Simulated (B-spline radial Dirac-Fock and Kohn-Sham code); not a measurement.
# Compton profile of Np⁷⁴⁺

System: Np⁷⁴⁺, configuration 1s2 2s2 2p6 3s2 3p6 3d1.

Input of the calculation (task.json; shells as n, l, electrons):

```json
{"items": [{
  "Z": 93,
  "q": 74,
  "cfg": [[1, 0, 2], [2, 0, 2], [2, 1, 6], [3, 0, 2], [3, 1, 6], [3, 2, 1]],
  "A": 237,
  "rrms": 5.7436,
  "do": ["scatter"],
  "s": [0.0, 0.05, 0.1, 0.15, 0.2, 0.25, 0.3, 0.35, 0.4, 0.45, 0.5, 0.6, 0.7, 0.8, 0.9, 1.0, 1.1, 1.2, 1.4, 1.6, 1.8, 2.0, 2.5, 3.0, 3.5, 4.0, 5.0, 6.0],
  "pz": [0, 0.1, 0.14, 0.21, 0.3, 0.43, 0.63, 0.9, 1.3, 1.9, 2.7, 3.9, 5.7, 8.2, 12.0, 17.0, 25.0, 35.0, 51.0, 74.0, 110.0],
  "hv_scatter": [1000, 2000, 8047.8, 10000, 50000, 100000, 200000, 500000]
}]}
```

Launch: `python xray_run.py task.json out`

Method: the impulse approximation on Dirac-Fock orbitals of the configuration average with a finite nucleus. Computed with a radial B-spline solver. pz is in atomic units of momentum; subshell profiles are per electron, for a selection of subshells; open shells are spread over both j values by their weights.

| pz | J total | J 2p3/2 | J 3d3/2 | J 3d5/2 |
| --- | --- | --- | --- | --- |
| 0 | 0.4770 | 0.0148 | 0.0219 | 0.0225 |
| 0.9 | 0.4756 | 0.0148 | 0.0219 | 0.0225 |
| 1.3 | 0.4742 | 0.0148 | 0.0219 | 0.0225 |
| 1.9 | 0.4711 | 0.0148 | 0.0219 | 0.0225 |
| 2.7 | 0.4651 | 0.0148 | 0.0219 | 0.0225 |
| 3.9 | 0.4522 | 0.0148 | 0.0219 | 0.0225 |
| 5.7 | 0.4244 | 0.0148 | 0.0218 | 0.0225 |
| 8.2 | 0.3725 | 0.0147 | 0.0216 | 0.0222 |
| 12 | 0.2820 | 0.0142 | 0.0201 | 0.0205 |
| 17 | 0.1855 | 0.0130 | 0.0156 | 0.0156 |
| 25 | 0.1084 | 0.00984 | 0.00741 | 0.00702 |
| 35 | 0.06425 | 0.00573 | 0.00217 | 0.00191 |
| 51 | 0.02855 | 0.00195 | 0.000288 | 0.000227 |
| 74 | 0.01089 | 0.000402 | 2.41e-05 | 1.61e-05 |
| 110 | 0.003568 | 4.83e-05 | 1.31e-06 | < 1e-6 |

J(0) = 0.4770. The 3p3/2 subshell gives the largest part, 29 %.

Mean momentum ⟨p⟩ by subshell (a.u.): 1s1/2 114, 2s1/2 40.8, 2p1/2 52.7, 2p3/2 42.3, 3s1/2 21.7, 3p1/2 25.5, 3p3/2 22.5, 3d3/2 26.8, 3d5/2 25.9.
